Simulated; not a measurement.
Coupled-cluster diagnostics for (Me)3Zr-NH-SiH3 (C3H13NSiZr).

Geometry of the singlet (PBE-D4/def2-SVP):

```csv
atom,x (Å),y (Å),z (Å)
Zr1,0.3162,-0.1923,-0.3393
C2,0.2111,-1.9327,1.0493
C3,2.0459,-0.4593,-1.7201
C4,-1.5615,-0.1748,-1.5362
N5,0.4429,1.5363,0.7521
Si6,-0.8505,1.9280,1.8724
H7,-0.8300,-2.3233,1.1160
H8,0.5514,-1.7140,2.0847
H9,0.8496,-2.7564,0.6518
H10,3.0077,-0.1548,-1.2475
H11,1.9266,0.1386,-2.6522
H12,2.1543,-1.5263,-2.0224
H13,-1.3176,-0.4591,-2.5870
H14,-2.2733,-0.9371,-1.1440
H15,-2.0969,0.7985,-1.5660
H16,1.2147,2.2141,0.6947
H17,-0.3931,2.0310,3.3061
H18,-1.5765,3.2052,1.5292
H19,-1.8213,0.7784,1.7585
```

In the def2 sets Zr takes a core potential; there is no spin–orbit coupling. Correlated methods freeze 9 core orbitals; core or outer-core shells of Zr are correlated, in sets that lack core-valence functions.

**Question.** Estimate the CCSD(T) correlation energy, the shares of MP2 and (T), T1 and the reference's ⟨S²⟩ for: charge 0, singlet, own geometry in def2-SVP; and the rough time on 4 threads of Intel Xeon 6975P-C on a shared host.

**Answer.** 
```csv
state,basis,correlation (eV),MP2 share (%),(T) share (%),T1,⟨S²⟩ (pure),wall time
"charge 0, singlet, own geometry",def2-SVP,-29.540,89.6,3.2,0.015,0.00 (0.00),20 s
```
Customary marks for T1 are 0.02 (closed shells), 0.045 (open shells) and about 0.05 (3d metals). T1 stays under 0.02 throughout.
